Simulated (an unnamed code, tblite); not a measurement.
Spin states of trans-PtH(phosphinine)2Cl (C₁₀H₁₁ClP₂Pt), formally d⁸, each relaxed with PBE-D4/def2-SVP in the unnamed code. Electronic energies in the gas phase.

In the def2 sets Pt takes a core potential; there is no spin–orbit coupling. The xTB rows come from tblite. The name describes the singlet; other states may take another shape.

Singlet geometry:

Cartesian coordinates in Å:
```
Pt 0.002 -0.009 -0.018
H 0.075 -0.715 -1.434
P 0.535 1.950 -1.016
C 0.690 3.477 -0.216
C 1.023 4.646 -0.908
C 1.264 4.697 -2.294
C 1.191 3.569 -3.131
C 0.873 2.281 -2.681
H 0.509 3.469 0.871
H 1.103 5.582 -0.330
H 1.521 5.667 -2.745
H 1.396 3.705 -4.206
H 0.833 1.439 -3.390
Cl -0.111 1.078 2.164
P -0.527 -2.008 0.901
C -0.842 -2.292 2.579
C -1.165 -3.562 3.068
C -1.264 -4.713 2.262
C -1.047 -4.701 0.873
C -0.711 -3.553 0.143
H -0.772 -1.410 3.236
H -1.352 -3.667 4.150
H -1.524 -5.668 2.743
H -1.146 -5.652 0.323
H -0.554 -3.612 -0.945
```

Triplet geometry (Cs within 0.1 Å):

| atom | x (Å) | y (Å) | z (Å) |
| --- | --- | --- | --- |
| Pt1 | 2.4731 | 1.7460 | -0.1440 |
| H2 | 1.5245 | 2.9840 | -0.4598 |
| P3 | 1.0639 | 1.3675 | 1.6717 |
| C4 | 1.0478 | -0.3877 | 1.9404 |
| C5 | -0.1172 | -1.1412 | 2.0135 |
| C6 | -1.4122 | -0.6161 | 1.8057 |
| C7 | -1.6497 | 0.7414 | 1.4929 |
| C8 | -0.6487 | 1.6946 | 1.3477 |
| H9 | 2.0331 | -0.8598 | 2.0818 |
| H10 | -0.0266 | -2.2196 | 2.2298 |
| H11 | -2.2742 | -1.2975 | 1.8777 |
| H12 | -2.6952 | 1.0561 | 1.3322 |
| H13 | -0.9138 | 2.7307 | 1.0821 |
| Cl14 | 4.2926 | 0.2810 | 0.2882 |
| P15 | 1.3412 | 0.6859 | -1.8825 |
| C16 | 1.3117 | -1.0438 | -1.4827 |
| C17 | 0.1481 | -1.8019 | -1.4437 |
| C18 | -1.1469 | -1.2724 | -1.6396 |
| C19 | -1.3869 | 0.0971 | -1.8920 |
| C20 | -0.3899 | 1.0626 | -1.9638 |
| H21 | 2.2917 | -1.5084 | -1.2896 |
| H22 | 0.2369 | -2.8805 | -1.2277 |
| H23 | -2.0090 | -1.9548 | -1.5806 |
| H24 | -2.4346 | 0.4208 | -2.0153 |
| H25 | -0.6598 | 2.1160 | -2.1425 |

Run but left out: HF/def2-SVP, MP2/def2-SVP (singlet: restricted singlet, unstable towards broken spin symmetry).

Only these spin states were relaxed.

```csv
level,triplet − singlet (kJ/mol),lowest of these,remarks
GFN2-xTB,145.2,singlet,–
PBE-D4/def2-SVP,193.2,singlet,restricted SCF unstable in HF (singlet)
```

Q: Estimate the rows for GFN1-xTB, PBE0-D4/def2-SVP.

A: 
| level | triplet − singlet (kJ/mol) | lowest of these | remarks |
| --- | --- | --- | --- |
| GFN1-xTB | 198.2 | singlet | – |
| PBE0-D4/def2-SVP | 218.3 | singlet | restricted SCF unstable in HF (singlet) |

The xTB methods have no spin-polarisation term.

Q: How do the metal–ligand distances follow the spin state?

A: 
| state | donor atoms | mean metal–ligand distance (Å) | range (Å) | Mulliken spin on the metal (PBE0) |
| --- | --- | --- | --- | --- |
| singlet | 4 | 2.137 | 1.58–2.44 | 0 |
| triplet | 4 | 2.157 | 1.59–2.38 | 0.55 |

⟨S²⟩ at PBE0-D4/def2-SVP: singlet 0.00 (pure 0.00), triplet 2.06 (pure 2.00).

Wall times with 25 atoms in the input: PBE-D4/def2-SVP single point in the unnamed code (2 runs), 12 to 27 s each on 6 threads; PBE0-D4/def2-SVP single point in the unnamed code (2 runs), 20 to 54 s each on 6 threads; PBE-D4/def2-SVP relaxation in the unnamed code (2 runs), 1.9 to 18 min each on 6 threads. They ran on AMD EPYC. Each time covers all that its run computed. The hosts were shared, so the times are rough. The unnamed code was a development build.
